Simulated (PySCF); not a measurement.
These 3 structures share the formula C3H8GeSi. Theory: PBE0-D3(BJ)/def2-SVP geometry optimisation, gas phase (PySCF). Energies are electronic, without zero-point or thermal terms, for one conformer each. No frequencies were run at this level. Point groups hold within 0.08 Å.

Question: Rank from lowest to highest electronic energy at this level (kcal/mol).
A. `[CH:1]#[C:2][GeH2:3][CH2:4][SiH3:5]` with C2–Ge3–C4–Si5 60°
B. `[CH3][GeH2][C]#C[SiH3]`
C. `C#C[C@@H]([SiH3])[GeH3]`

Answer: B (0.0), A (8.3), C (14.0).

```
                 SMILES       E (Eh)  E rel (kcal/mol)  dipole (D)  point group       A, B, C (MHz)
 [CH3][GeH2][C]#C[SiH3]  -2484.60294               0.0        1.18      near Cs  8779, 749.9, 705.9
 C#[C][GeH2][CH2][SiH3]  -2484.58979               8.3        0.72           C1    3243, 1596, 1149
C#C[C@@H]([SiH3])[GeH3]  -2484.58061              14.0        0.51           C1    2796, 1725, 1134
```

How do the relative energies change in single points at PBE/pcSseg-2 (no added dispersion term) on the same geometries?

| SMILES | PBE0-D3(BJ)/def2-SVP (kcal/mol) | PBE/pcSseg-2 (kcal/mol) | shift |
| --- | --- | --- | --- |
| [CH3][GeH2][C]#C[SiH3] | 0.0 | 0.0 | 0.0 |
| C#[C][GeH2][CH2][SiH3] | 8.3 | 9.7 | +1.4 |
| C#C[C@@H]([SiH3])[GeH3] | 14.0 | 16.6 | +2.6 |

Each column counts from its own lowest isomer. The order is unchanged; the largest shift is 2.6 kcal/mol.

Wall-clock times with 13 atoms in the input: PBE0-D3(BJ)/def2-SVP geometry optimisation (3 runs), 41 to 52 s each; PBE/pcSseg-2 NMR shielding (3 runs), 55 to 67 s each. They ran on one thread of Arm Neoverse V1 or Arm Neoverse V2. The times give a sense of scale, and aren't a controlled comparison. The hosts were shared with other jobs, which can slow a run.
